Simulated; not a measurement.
Re LX, configuration [Ne] 3s2 3p4. Method: Dirac Kohn-Sham, LDA (Slater exchange, Perdew-Zunger correlation), spin-unpolarised, spherical densities, finite nucleus; open shells fill j = l - 1/2 first; Fermi nuclear charge, rms radius 5.3698 fm; computed with a radial shooting solver on a logarithmic mesh with Libxc functionals.

Normalised radial functions P(r) = r R(r) (large component), r in bohr:

r,2p1/2,2p3/2,3p3/2
0.0006681,0.0459,0.0054,0.0031
0.0008291,0.0573,0.0081,0.0046
0.001029,0.0718,0.0122,0.0070
0.001277,0.0905,0.0183,0.0105
0.001585,0.1148,0.0274,0.0157
0.001967,0.1468,0.0409,0.0234
0.002442,0.1889,0.0609,0.0348
0.00303,0.2448,0.0902,0.0515
0.003761,0.3191,0.1331,0.0759
0.004668,0.4180,0.1950,0.1111
0.005793,0.5491,0.2834,0.1613
0.00719,0.7214,0.4079,0.2316
0.008923,0.9451,0.5798,0.3282
0.01107,1.2296,0.8119,0.4575
0.01374,1.5815,1.1158,0.6243
0.01706,1.9999,1.4984,0.8295
0.02117,2.4702,1.9558,1.0649
0.02628,2.9571,2.4648,1.3068
0.03261,3.3991,2.9752,1.5093
0.04047,3.7104,3.4054,1.6003
0.05023,3.7949,3.6513,1.4870
0.06234,3.5781,3.6128,1.0805
0.07737,3.0490,3.2382,0.3425
0.09603,2.2914,2.5697,-0.6532
0.1192,1.4739,1.7551,-1.6836
0.1479,0.7820,0.9962,-2.4183
0.1836,0.3268,0.4498,-2.5751
0.2278,0.1016,0.1530,-2.1201
0.2828,0.0219,0.0366,-1.3327
0.3509,0.0030,0.0057,-0.6153
0.4356,0.0002,0.0005,-0.1968
0.5406,0.0000,0.0000,-0.0404

2p1/2: eigenvalue -16349.0 eV, 0 radial nodes, <r> = 0.0618 bohr, 90 % of the charge inside 0.102 bohr. 2p3/2: eigenvalue -14880.8 eV, 0 radial nodes, <r> = 0.0696 bohr, 90 % of the charge inside 0.113 bohr. 3p3/2: eigenvalue -6116.4 eV, 1 radial node at r = 0.0837 bohr, <r> = 0.183 bohr, 90 % of the charge inside 0.272 bohr.

The calculation behind this took 0.07 s (wall time) on one thread (processor not recorded).
